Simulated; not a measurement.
The numbers below are computed, except where a source is named.
All-electron atom: Cs in [Xe] 6s1. Level of theory: Dirac Kohn-Sham, SOGGA, spin-unpolarised, spherical densities, point nucleus (a radial shooting solver on a logarithmic mesh with Libxc functionals).

X-ray form factor f0, the Fourier transform of the density (f0(0) = 55):

sin(theta)/lambda (1/angstrom),f0 (electrons)
0.05,53.573
0.1,50.643
0.15,47.314
0.2,43.916
0.25,40.738
0.3,37.920
0.4,33.237
0.5,29.375
0.6,26.074
0.8,21.083
1,17.901
1.25,15.168
1.5,12.829
2,8.885

Run time: the calculation behind this took 0.2 s (wall time) on one thread (processor not recorded).
